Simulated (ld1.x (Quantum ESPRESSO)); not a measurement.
# Configuration tests for Fm (TM semilocal)

```
Element                 : fermium (Fm)
Generator               : ld1.x (Quantum ESPRESSO) 7.5
Type                    : norm-conserving Troullier–Martins (semilocal form)
Functional              : Wu–Cohen
Relativity              : scalar-relativistic
Frozen core             : [Xe] 4f14 5d10 6s2
Valence charge          : 20
Reference configuration : 5f12 6p6 6d0 7s2 7p0
Partial waves           : 6p (bound): rc 2.10 bohr; 6d (bound, empty): rc 2.75 bohr; 5f (bound): rc 0.95 bohr; 7s (bound): rc 2.55 bohr
Local potential         : the s channel
Core correction         : none
```

Energies are relative to the spin-unpolarised reference configuration 5f12 6p6 6d0 7s2 7p0; without spin polarisation the order of configurations can differ from experiment. Not all tests gave a result: 2 of 7 tests not solved or not reliable. Left out of the table: 5f12 6p6 6d0 7s1 7p1 (pseudo-atom not self-consistent, printed error -13.9 eV); 5f12 6p6 6d0 7s0 7p2 (solver errors, printed error -7.6 eV).

```tsv
valence configuration	charge	ΔE all-electron (eV)	error AE − PS (meV)
5f12 6p6 6d0 7s1 7p0	+1	6.729	-6.4
5f12 6p6 6d0 7s0 7p0	+2	19.219	-27
5f11 6p6 6d0 7s0 7p0	+3	46.411	+159
5f13 6p6 6d0 7s0 7p0	+1	6.222	-172
5f12 6p6 6d0.5 7s1.5 7p0	0	1.780	-2.4
```

Levels in the configuration 5f11 6p6 6d0 7s0 7p0:

```tsv
level	all-electron (eV)	pseudo (eV)
5f	-34.867	-34.724
6p	-53.145	-53.090
```

These tests converged, but a pseudo level misses the all-electron one widely, so the file describes the atom poorly there or has found another state: 5f11 6p6 6d0 7s0 7p0: empty 7p by 11.9 eV. ld1.x printed “convergence not achieved” for 2 of the counted tests; their residual had stalled under 1e-8, short of the target of 1e-14.

The run behind this needed 4 s (wall time) on one thread (processor not recorded).
